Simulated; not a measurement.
`N[SiH2]C(=O)O` + `N[Si](O)(Cl)Cl` → `N[SiH2][Si](N)(Cl)Cl` + `O=C(O)O`  (formal exchange of groups at the Si–C bond)

Calculated with an electronic-structure code (gas phase, PBE0-D4/def2-TZVP geometries, no zero-point term in ΔE). CBS: MP2 limit from def2 TZ/QZ plus the TZ coupled-cluster correction, frozen cores. This one scheme is used for every species. Functionals use def2-TZVPP. Each species was taken in one conformer, which may not be the lowest.

CCSD(T)/CBS gives +110.8 kJ/mol.

(1) Another level gave +98.3 kJ/mol. Which?
A. SCS-MP2/def2-TZVPP
B. r2SCAN/def2-TZVPP
C. PBE/def2-TZVPP
D. HF/def2-TZVPP

Largest T1 diagnostic among the species: 0.015.

## Answers

(1) B. r2SCAN 98.3, HF/def2-TZVPP 104.5, SCS-MP2/def2-TZVPP 113.9, PBE 85.3 kJ/mol.

The D4 term adds −4.9 kJ/mol with B3LYP and −3.2 kJ/mol with PBE0; it sums over pairs of atoms, weighted by their polarisabilities, and B3LYP, whose exchange is more repulsive, gets the larger term.

B3LYP here is the variant with VWN-RPA as its local correlation; programs differ in this.

CCSD(T)/CBS has its own doubt, a few kJ/mol and more with outer-core shells, so smaller differences from it don't rank the levels.

Wall times of runs on species here (6 to 12 atoms): PBE0-D4/def2-TZVPP single point (4 runs), 1.4 to 6.5 s each on 2 to 4 threads, plus one NVIDIA H100 GPU for one of the runs; PBE0-D4/def2-TZVP vibrational analysis, 41 s on 2 threads. They ran on various AMD EPYC and Arm Neoverse processors. The hosts and some GPUs were shared with other jobs. The program was a development build.
